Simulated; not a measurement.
# Abstraction of Cl: C2HClF2 + In(CH3)Cl → C2HF2 + In(CH3)Cl2

Species: C2HClF2 `F/C=C(\F)Cl`, singlet; In(CH3)Cl, doublet; C2HF2 `F/[C]=C\F`, doublet; In(CH3)Cl2, singlet. A radical takes Cl: the energy is the difference in strength between the C–Cl bond broken and the In–Cl bond made.

Shapes, held fixed at every level: PBE0-D4/def2-TZVP. Programs: an electronic-structure code. Electronic energies: no zero-point or thermal term.

```json
{"level": "HF/def2-SVP", "kind": "Hartree–Fock", "ΔE (kJ/mol)": "-43.4", "core time (sum over the molecules)": "–"}
{"level": "HF/def2-TZVPP", "kind": "Hartree–Fock", "ΔE (kJ/mol)": "-36.9", "core time (sum over the molecules)": "–"}
{"level": "SPW92/def2-TZVPP", "kind": "LDA", "ΔE (kJ/mol)": "+57.2", "core time (sum over the molecules)": "12 s"}
{"level": "r2SCAN-D4/def2-TZVPP", "kind": "meta-GGA", "ΔE (kJ/mol)": "+17.7", "core time (sum over the molecules)": "54 s"}
{"level": "BHLYP-D4/def2-TZVPP", "kind": "global hybrid", "ΔE (kJ/mol)": "+11.9", "core time (sum over the molecules)": "32 s"}
{"level": "r2SCAN0-D4/def2-TZVPP", "kind": "global hybrid", "ΔE (kJ/mol)": "+11.7", "core time (sum over the molecules)": "54 s"}
{"level": "wB97X-V/def2-TZVPP", "kind": "range-separated hybrid", "ΔE (kJ/mol)": "+13.9", "core time (sum over the molecules)": "77 s"}
{"level": "B2PLYP/def2-TZVPP", "kind": "double hybrid", "ΔE (kJ/mol)": "+22.5", "core time (sum over the molecules)": "45 s"}
```

B2PLYP/def2-TZVPP gives ΔE = +22.5 kJ/mol; the levels span -43.4 to +57.2. They disagree on the sign: 6 of 8 are positive. The median of the levels is +12.9. No measured value is set beside it here. Spin contamination: In(CH3)Cl (⟨S²⟩ up to 0.78), C2HF2 (⟨S²⟩ up to 0.94). Open shells run unrestricted. For atoms past krypton def2 sets carry core potentials with scalar relativity. Outer-core shells of In are correlated, in sets that cover them unevenly. Core time is wall time times threads, on shared x86 and Arm servers, and rough.

Run times: 35 timed runs behind this (inputs of 5 to 7 atoms) took 0.45 s to 3.1 min of wall time each (median 4.8 s), on 2 to 4 threads of Arm Neoverse V1 (where recorded). Of these: BHLYP-D4/def2-TZVPP single point (4 runs, 5 to 7 atoms), 0.95 to 6 s each on 2 to 4 threads; PBE0-D4/def2-TZVP vibrational analysis (3 runs, 5 to 6 atoms), 32 s to 1.7 min each on 2 threads. This isn't a like-for-like benchmark. Some hosts were shared, and the program was a development build.
